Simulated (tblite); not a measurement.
Species: C3H11OSi3 (doublet state).
Atom-mapped SMILES: `[SiH3:1][O:2][SiH:3][CH2:4][SiH:5]1[CH2:6][CH2:7]1` (hydrogens: H8, H9, H10 on Si1; H11 on Si3; H12, H13 on C4; H14 on Si5; H15, H16 on C6; H17, H18 on C7)

Computed with GFN2-xTB (tblite), gas phase: L-BFGS steps from a force-field or distance-geometry start until the largest atomic force falls under 0.01 eV/Å.

Step 47: E = -578.5770 eV
```
atom  x, y, z in Å  |  force x, y, z in eV/Å
Si1     2.9241   -0.6998    0.0727    0.049   0.057  -0.023
O2      1.8516    0.2865   -0.6181   -0.010  -0.052   0.007
Si3     0.9846    1.3350   -1.5113   -0.032  -0.011   0.029
C4     -0.5748    1.8185   -0.5352   -0.052   0.038   0.033
Si5    -1.9137    0.5035   -0.2610   -0.008  -0.003   0.047
C6     -1.8087   -1.2585   -0.9087    0.000  -0.033   0.035
C7     -1.6555   -1.1396    0.6194    0.020   0.049   0.025
H8      2.7227   -0.5939    1.5179   -0.030  -0.001  -0.019
H9      2.6485   -2.0356   -0.4471   -0.012  -0.042   0.021
H10     4.2541   -0.2303   -0.3244   -0.032  -0.026   0.027
H11     1.8975    2.4565   -1.7534   -0.012   0.004  -0.022
H12    -0.2685    2.2006    0.4406    0.037   0.009   0.005
H13    -1.0438    2.6545   -1.0539    0.021  -0.006  -0.009
H14    -3.2485    1.0680   -0.0599   -0.008  -0.002  -0.059
H15    -0.9260   -1.6079   -1.4251   -0.014   0.049  -0.060
H16    -2.6995   -1.7675   -1.2488    0.022  -0.016  -0.015
H17    -0.6908   -1.4197    1.0179    0.022  -0.005  -0.021
H18    -2.4621   -1.5640    1.2019    0.038  -0.010  -0.001
```

Step 48: E = -578.5788 eV
```
atom  x, y, z in Å  |  force x, y, z in eV/Å
Si1     2.9056   -0.6955    0.0753    0.048   0.033   0.007
O2      1.8480    0.2902   -0.6379    0.016  -0.064   0.010
Si3     0.9815    1.3412   -1.5263   -0.062  -0.015   0.025
C4     -0.5669    1.8168   -0.5300   -0.060   0.071   0.048
Si5    -1.9040    0.5017   -0.2559   -0.016  -0.007   0.019
C6     -1.8001   -1.2595   -0.9081   -0.004  -0.003   0.015
C7     -1.6448   -1.1417    0.6195    0.020  -0.004   0.025
H8      2.6847   -0.5779    1.5191   -0.020  -0.007  -0.059
H9      2.6280   -2.0338   -0.4404   -0.007  -0.024   0.033
H10     4.2437   -0.2370   -0.3082   -0.039  -0.025   0.030
H11     1.8974    2.4563   -1.7805   -0.008   0.018  -0.017
H12    -0.2533    2.1890    0.4474    0.057   0.003   0.005
H13    -1.0445    2.6580   -1.0310    0.026   0.009  -0.036
H14    -3.2382    1.0688   -0.0584   -0.010  -0.008  -0.050
H15    -0.9184   -1.6064   -1.4283   -0.021   0.046  -0.052
H16    -2.6926   -1.7657   -1.2476    0.028  -0.023  -0.017
H17    -0.6827   -1.4306    1.0166    0.043   0.014  -0.015
H18    -2.4522   -1.5675    1.1982    0.010  -0.015   0.026
```

Problem. Estimate the geometry and energy of step 49. (The exact step hangs on the optimiser's Hessian estimate; all steps are aligned on step 48, rigid shifts and turns removed.)

Solution. E = -578.5803 eV, largest force 0.108 eV/Å
```
atom  x, y, z in Å  |  force x, y, z in eV/Å
Si1     2.8927   -0.6919    0.0765    0.033  -0.014   0.032
O2      1.8439    0.2909   -0.6516    0.023  -0.051  -0.004
Si3     0.9781    1.3450   -1.5361   -0.071  -0.015   0.019
C4     -0.5618    1.8163   -0.5252   -0.049   0.082   0.050
Si5    -1.8966    0.5004   -0.2515   -0.023  -0.008  -0.006
C6     -1.7940   -1.2602   -0.9072   -0.004   0.029  -0.007
C7     -1.6361   -1.1429    0.6201    0.016  -0.051   0.012
H8      2.6557   -0.5662    1.5180   -0.010  -0.009  -0.072
H9      2.6128   -2.0332   -0.4339    0.002  -0.003   0.040
H10     4.2362   -0.2421   -0.2952   -0.032  -0.018   0.025
H11     1.8956    2.4567   -1.8008   -0.011   0.015  -0.008
H12    -0.2405    2.1812    0.4521    0.064   0.003   0.014
H13    -1.0439    2.6611   -1.0144    0.021   0.025  -0.053
H14    -3.2305    1.0682   -0.0592   -0.022  -0.007  -0.039
H15    -0.9135   -1.6028   -1.4324   -0.022   0.038  -0.037
H16    -2.6870   -1.7655   -1.2469    0.030  -0.025  -0.012
H17    -0.6758   -1.4387    1.0151    0.065   0.027  -0.005
H18    -2.4440   -1.5697    1.1961   -0.010  -0.021   0.049
```

The energy changes by -0.0015 eV. The first-order estimate −F·Δx gives -0.0021 eV and the mean of the old and new forces, exact on a quadratic surface, -0.0016 eV. The step makes an angle of 81° with the force vector and moves no atom by more than 0.031 Å.

The cost below is that of the whole relaxation. Time: 4.2 s of wall time. Hardware: an Intel Xeon at 2.50 GHz with one thread, on a shared host.
